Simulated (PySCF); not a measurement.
A series of derivatives of CC=N

Parent skeleton `[CH3:1][CH:2]=[NH:3]`; one hydrogen on atom 3 is replaced by X. Hydrogens on one atom are averaged.

PySCF 2.14.0 with density-fitted response routines calculation with GFN2-xTB geometry and PBE0/pcSseg-1 with gauge-including orbitals; non-relativistic, single conformer, equivalent nuclei averaged, no solvent.

Chemical shifts δ = σref − σ; TMS for $^{13}$C (σref 186.93) and $^{1}$H (σref 31.72); NH3 for $^{15}$N (σref 267.73), all at this level.

(1) Give δ (ppm) for X = iPr, CH2CF3, CHO, Ph.

(2) Which position responds most, and to which substituents?

Answers

(1) 
```csv
X,SMILES,C1,C2,N3,H(C1),H(C2)
iPr,C/C=N/C(C)C,26.7,158.9,395.7,2.01,7.94
CH2CF3,C/C=N/CC(F)(F)F,27.1,172.4,356.9,2.20,7.95
CHO,C/C=N\C=O,26.4,157.2,405.5,2.08,7.43
Ph,C/C=N\c1ccccc1,20.9,163.9,401.9,1.88,7.90
```

(2) N3: from 356.9 ppm with CH2CF3 to 405.5 ppm with CHO.

Experimental scales use liquid or dissolved standards, which lie at an offset from isolated NH3 (liquid NH3: subtract about 20 ppm). Unscaled 15N shifts of sp2 nitrogen come out 20 to 40 ppm too high even then.

Timing: 4 timed runs behind this (PBE0/pcSseg-1 NMR shielding; inputs of 10 to 18 atoms) took 45 s to 2.6 min of wall time each, on one thread of Intel Xeon at 2.5 GHz (where recorded). Some hosts were shared with other jobs, which can slow a run.
